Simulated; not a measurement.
Si₄C⁺. Charge 1, multiplicity 2. Geometry B3LYP-D4/def2-SVP, that of the neutral singlet; atoms count from 1.

```xyz
5

Si   -0.9925   -0.1317    1.2720
Si    0.1285    1.3893   -1.3445
Si    1.3000   -0.8485    1.1608
Si   -1.0885   -0.6558   -1.0045
C     0.6525    0.2468   -0.0837
```

The structure comes from a short search, and lower isomers may exist.

(1) Estimate the Mulliken populations from the PBE0/def2-TZVP orbitals of the program.

(2) Where does the spin sit?

(3) And the Mayer bond orders between bonded heavy atoms (over 0.3)?

Answers

(1) 
| atom | charge (e) | spin (α − β) |
| --- | --- | --- |
| Si1 | 0.26 | 0.33 |
| Si2 | 0.34 | 0.16 |
| Si3 | 0.34 | 0.16 |
| Si4 | 0.26 | 0.33 |
| C5 | -0.19 | 0.03 |
Mulliken values and Mayer orders depend strongly on the basis.

(2) Summed by element: Si 0.97, C 0.03, of 1 unpaired in all. Largest on single atoms: Si4 0.33, Si1 0.33, Si2 0.16.

(3) Si1–Si3 0.78 (2.40 Å); Si1–Si4 0.99 (2.34 Å); Si1–C5 0.63 (2.17 Å); Si2–Si4 0.78 (2.40 Å); Si2–C5 1.20 (1.78 Å); Si3–C5 1.20 (1.78 Å); Si4–C5 0.63 (2.17 Å). Values over 0.3 also appear between atoms too far apart for a bond (Si1–Si2 0.31 at 3.23 Å; Si3–Si4 0.31 at 3.23 Å); they arise where an orbital or an unpaired electron spreads over both atoms.
